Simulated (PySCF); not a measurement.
## Computed beside measured shifts

System: Isopropyl-di-(4-tolyl)phosphan (C17H21P), SMILES Cc1ccc(P(c2ccc(C)cc2)C(C)C)cc1.

Atom-mapped SMILES (hydrogens are numbered by the atom that bears them): [CH3:1][c:2]1[cH:3][cH:4][c:5]([P:6]([c:7]2[cH:8][cH:9][c:10]([CH3:11])[cH:12][cH:13]2)[CH:14]([CH3:15])[CH3:16])[cH:17][cH:18]1

Method: GIAO PBE0/pcSseg-2, gas phase, PySCF SCF with an in-house response code, fitting set def2-universal-JFIT up to Ne and JKFIT beyond, grid level 2, non-relativistic, on the PBE0-D3(BJ)/def2-SVP geometry.

One optimised conformer. Values are averaged over the atoms that symmetry or fast rotation interchanges, on this one geometry and without vibrational averaging. Shifts are the reference shielding less the shielding here, at the same level (13C, 1H against isolated TMS; 31P against isolated H3PO4); nuclei without a reference have shieldings only.

What shifts does this level give for P6, and how do they compare with measurement?


```csv
atom,nucleus,computed / ppm,measured / ppm,computed less measured,measured against,medium of the measurement
P6,31P,-5.6,-0.4,-5.2,85 % H3PO4,C6D6
```

Computed 19F and 31P shifts carry an offset from the reference molecule (CFCl3 is hard for DFT, lone H3PO4 or PH3 isn't the 85 % acid), so differences between compounds are more accurate than the values.

Measured values:  Dissertation zur Erlangung des Doktorgrades der Fakultät für Chemie und Pharmazie der Ludwig-Maximilians-Univ.

Cost: the PBE0/pcSseg-2 NMR shielding run behind this (39 atoms in its input) took 1.8 min of wall time on 4 threads of Arm Neoverse V1, with a peak memory of 3.6 GiB. The host was shared, so the time is rough.
